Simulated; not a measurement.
Species: Mn2+. Configuration: [Ar] 3d5.

All-electron calculation, scalar-relativistic Kohn-Sham, PBE, spin-unpolarised, spherical densities, finite nucleus; Fermi nuclear charge, rms radius 3.7057 fm. Program: a radial shooting solver on a logarithmic mesh with Libxc functionals.

Energy parts (eV):
part                      energy
total                 -31494.726
kinetic                31842.960
electron-nucleus      -74777.358
Hartree                12842.498
exchange-correlation   -1402.827

Orbitals (lengths in bohr, moments of r in powers of bohr; <r^-3> diverges for s and p1/2):
orbital  occ.  eigenvalue (eV)  <r^-3>
1s          2        -6447.571       -
2s          2        -761.5498       -
2p          6        -647.8322   418.5
3s          2        -103.7011       -
3p          6         -72.4293   51.15
3d          5         -24.3178   4.208

The highest occupied level is 3d at -24.318 eV. For comparison, the ionisation energy in NIST's Atomic Spectra Database is 33.67 eV (measured). In exact Kohn-Sham theory the highest level is minus the ionisation energy, but local and semilocal functionals leave it too shallow, through self-interaction and a potential that decays too fast; potentials with the right tail come closer. The electron density at the nucleus is 1.326e+04 e/bohr^3 (large components only). The density falls to 0.001 e/bohr^3 at r = 3.10 bohr. Summed over all electrons, <r^2> = 16.64 bohr^2, which gives a Langevin (diamagnetic) susceptibility term of -13.2 x 10^-6 cm^3/mol.

Beside tabulated values, note that spin-unpolarised runs miss the spin-polarisation part of the exchange energy of open shells.

Time and hardware: the calculation behind this took 0.05 s of wall time on one thread (processor not recorded).
